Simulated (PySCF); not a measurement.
# SrAt and its ions

UHF-CCSD(T); Sr def2-SVP with ECP28, At def2-SVP with ECP60; scalar-relativistic core potentials (PySCF 2.14). Neutral (UHF): doublet (σ ↑), Re = 3.131 Å, ωe = 149 cm⁻¹, De = 2.56 eV.

SrAt⁺ (RHF): singlet (closed shell), Re = 2.990 Å, ωe = 183 cm⁻¹. The energies at the minima are -291.97243 hartree for SrAt and -291.76767 for SrAt⁺.

**Question.** Work out the adiabatic ionisation energy, without and with harmonic zero-point energies (1 hartree = 27.2114 eV, 1 eV = 8065.5 cm⁻¹), and the change of the bond length.

**Answer.** At CCSD(T): 0.20476 hartree = 5.572 eV between the minima; the zero-point term (183.0 − 149.0)/2 cm⁻¹ = +0.002 eV makes it 5.574 eV. Re changes by -14.1 pm against the neutral. The electron leaves a σ orbital, and the shorter bond of the ion fits an antibonding orbital, or a change in how ionic the bond is.

Correlated steps freeze 4 core orbitals. Correlated levels converge slowly with the basis: in double zeta they bind strong bonds too weakly, by up to about 1 eV, and carry superposition errors of some tenths. Spin–orbit coupling is left out, which matters for elements this heavy, above all for dissociation energies. States were picked by a PBE0 search and need not be the measured ground states.

Neutral and ion stand on different kinds of reference determinant, which adds to the error of the difference.
